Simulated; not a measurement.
Task: These are the eigenvalues of the occupied orbitals of an atom or ion with whole-number occupations (eV). All-electron calculation, non-relativistic Kohn-Sham, XLYP, spin-polarised, spherical densities, point nucleus. Program: a radial shooting solver on a logarithmic mesh with Libxc functionals.

| orbital | eigenvalue |
|---|---|
| 1s down | -107392.3 |
| 1s up | -107392.3 |
| 2s up | -18743.28 |
| 2s down | -18743.21 |
| 2p up | -18154.67 |
| 2p down | -18154.63 |
| 3s up | -4768.888 |
| 3s down | -4767.817 |
| 3p up | -4478.825 |
| 3p down | -4477.842 |
| 3d up | -3936.670 |
| 3d down | -3935.951 |
| 4s up | -1218.592 |
| 4s down | -1218.199 |
| 4p up | -1083.200 |
| 4p down | -1082.778 |
| 4d up | -830.3202 |
| 4d down | -829.8056 |
| 4f up | -478.7817 |
| 4f down | -477.9550 |
| 5s up | -264.1209 |
| 5s down | -260.4569 |
| 5p up | -210.7522 |
| 5p down | -206.9158 |
| 5d up | -117.0001 |
| 5d down | -112.8537 |
| 6s up | -36.5830 |
| 6s down | -33.9016 |
| 6p up | -21.9685 |
| 6p down | -19.8767 |
| 5f up | -10.4453 |
| 7s up | -3.1812 |
| 7s down | -2.9971 |

Which element is it, and in what charge state? The configuration may be excited. Open shells, if any, are filled with parallel spins first.

Result: Z = 95, americium, charge 0: Am in [Rn] 5f7 7s2. The list shows which subshells hold electrons but not how many an open one holds; the 1s level, -3946.6 hartree, gives Z - s = 88.8 by -(Z - s)^2/2, which with screening narrows Z to a few neighbours, and the depths of the outer levels then fix element, charge and occupations together.

The calculation behind this took 0.43 s of wall time on one thread (processor not recorded).
